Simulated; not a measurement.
# What each rung costs, and what it gives

Saddle point of C$_{2}$H$_{10}$AlN, singlet (C₂H₈AlN ([CH3][Al]([CH3])[NH2]) + H₂ → CH₆AlN ([CH3][AlH][NH2]) + CH₄; bonds formed: Al1–H6, C2–H5; bonds broken: Al1–C2, H5–H6), PBE0-D4/def2-TZVP structure:

```
14
angstrom
Al -0.4426 0.0504 -0.0073
C 1.3638 -0.4853 0.9901
C -0.3045 -0.1528 -1.9354
N -1.1451 1.4779 0.7932
H 0.0855 -1.2135 0.9431
H -0.9159 -1.4938 0.6970
H 1.6131 0.5823 1.0657
H 1.5234 -0.8952 1.9905
H 2.0583 -0.9638 0.2984
H 0.0866 -1.1379 -2.2044
H -1.2782 -0.0457 -2.4221
H 0.3601 0.6017 -2.3673
H -1.8877 2.0160 0.3757
H -1.1169 1.6597 1.7829
```

Barriers are electronic and count from the start structure reached by relaxing down the imaginary mode.

Basis: as named in each row; cores frozen in the correlated methods. B3LYP uses VWN-RPA correlation. Extrapolation: Hartree–Fock as exp(−7.88 √X), correlation as X^−2.97.

Times are rough, for one single point on 4 threads of a shared host (Intel Xeon).

The estimate by CCSD(T) at an estimated basis limit (MP2 extrapolated from triple and quadruple zeta, plus CCSD(T) − MP2 in triple zeta) is 1.492 eV.

```tsv
method	basis	time (s)	barrier (eV)	method less estimate
HF	STO-3G	under 1	3.454	1.962
PBE-D4	STO-3G	under 1	2.259	0.767
SPW92	def2-SVP	1	0.831	-0.661
B3LYP-D4	6-31G	2	1.845	0.353
PBE-D4	def2-SVP	2	1.119	-0.373
PBE0-D4	def2-SVP	2	1.223	-0.269
SPW92	def2-TZVPP	4	0.888	-0.604
BLYP-D4	def2-TZVPP	4	1.365	-0.127
PBE-D4	def2-TZVPP	5	1.185	-0.306
B3LYP-D4	def2-TZVPP	6	1.418	-0.074
wB97M-V	def2-SVP	6	1.371	-0.121
BHLYP-D4	def2-TZVPP	7	1.540	0.048
r2SCAN-D4	def2-TZVPP	8	1.228	-0.263
PBE0-D4	def2-TZVPP	8	1.275	-0.217
CAM-B3LYP-D4	def2-TZVPP	8	1.441	-0.051
CCSD(T)	def2-SVP	8	1.509	0.017
r2SCAN0-D4	def2-TZVPP	9	1.313	-0.178
B2PLYP	def2-TZVPP	12	1.482	-0.010
PBE-QIDH	def2-TZVPP	13	1.398	-0.093
B97M-V	def2-TZVPP	14	1.268	-0.223
wB97M-V	def2-TZVPP	14	1.470	-0.021
wB97X-V	def2-TZVPP	15	1.461	-0.031
RPA on PBE	def2-TZVPP	15	1.509	0.017
MP2	def2-QZVPP	51	1.493	0.002
CCSD(T)	def2-TZVPP	190	1.506	0.014
```

All methods are single points on the PBE0-D4 structures.

T1 diagnostic: at most 0.011.

Labels in which every atom is bracketed show which atoms are joined, not bond orders.
